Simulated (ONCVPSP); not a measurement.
**Po (Z = 84): excitation energies, all-electron against ONCV**

ONCVPSP 4.0.1 input, shortened (lines: element, Z, core and valence counts, functional; n l f; lmax; l rc ep ncon nbas qcut; lloc lpopt rc5 dvloc0; l nproj debl; icmod fcfact rcfact), PBEsol, fully relativistic:

```
  Po 84.00   12    3  -116133      upf
    1    0    2.00
    2    0    2.00
    2    1    6.00
    3    0    2.00
    3    1    6.00
    3    2   10.00
    4    0    2.00
    4    1    6.00
    4    2   10.00
    4    3   14.00
    5    0    2.00
    5    1    6.00
    5    2   10.00
    6    0    2.00
    6    1    4.00
    2
    0    1.90    0.00    3    7    2.80
    1    2.30    0.00    4    7    4.30
    2    1.45    0.00    3    8   12.00
    4    5    1.15    4.00
    0    1    2.30
    1    3    3.50
    2    2    3.10
    0    0.00    0.00
```

Open shells are filled in proportion to 2j + 1.

Energies are relative to the spin-unpolarised reference configuration 5d10 6s2 6p4; without spin polarisation the order of configurations can differ from experiment.

Give the all-electron excitation energy and the error of the potential for: 5d10 6s2 6p3; 5d10 6s2 6p2; 5d10 6s2 6p1; 5d10 6s2 6p0.

```tsv
valence configuration	charge	ΔE all-electron (eV)	error AE − PS (meV)
5d10 6s2 6p3	+1	9.426	-0.1
5d10 6s2 6p2	+2	26.679	+0.2
5d10 6s2 6p1	+3	52.486	+4.1
5d10 6s2 6p0	+4	87.393	+21
```

Note: ghosts flagged at negative energy: s at -178.4 eV; GHOST(+) flagged for p3/2 at 111.3 eV, p1/2 at 149.2 eV. A true bound ghost makes a file unfit for plane-wave use.

Run time: the ONCVPSP run behind this took 8.7 s of wall time on one thread (processor not recorded).
